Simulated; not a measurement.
Species: Rn57+. Configuration: [Ar] 3d10 4s1 (the NIST ground configuration). All-electron calculation, non-relativistic Kohn-Sham, LDA (Slater exchange, Perdew-Wang correlation), spin-unpolarised, spherical densities, point nucleus; relativity is left out, which matters for an element this heavy. Program: a radial shooting solver on a logarithmic mesh with Libxc functionals.

Normalised radial functions P(r) = r R(r), r in bohr:

```
   r/bohr * 1s, o 2p (the largest magnitude, 6.79, reaches the edge; | marks zero, & curves that meet)
 0.002165 o                      *
 0.002753 |o                          *
   0.0035 |o                               *
 0.004413 | o                                    *
  0.00561 |  o                                        *
 0.007132 |   o                                             *
 0.009067 |     o                                              *
  0.01153 |       o                                              *
  0.01454 |           o                                         *
  0.01848 |               o                                *
  0.02349 |                    o                  *
  0.02986 |                         o   *
  0.03796 |                  *          o
  0.04788 |         *                     o
  0.06086 |   *                         o
  0.07737 |*                       o
  0.09836 *                 o
    0.125 *         o
    0.159 *   o
   0.2005 *o
   0.2548 &
    0.324 &
   0.4118 &
   0.5236 &
   0.6603 &
   0.8394 &
    1.067 &
```

1s: eigenvalue -90527 eV, 0 radial nodes, <r> = 0.0176 bohr, 90 % of the charge inside 0.0313 bohr. 2p: eigenvalue -17622.7 eV, 0 radial nodes, <r> = 0.0622 bohr, 90 % of the charge inside 0.100 bohr.

Time and hardware: the run behind this took 0.05 s on one thread (processor not recorded).
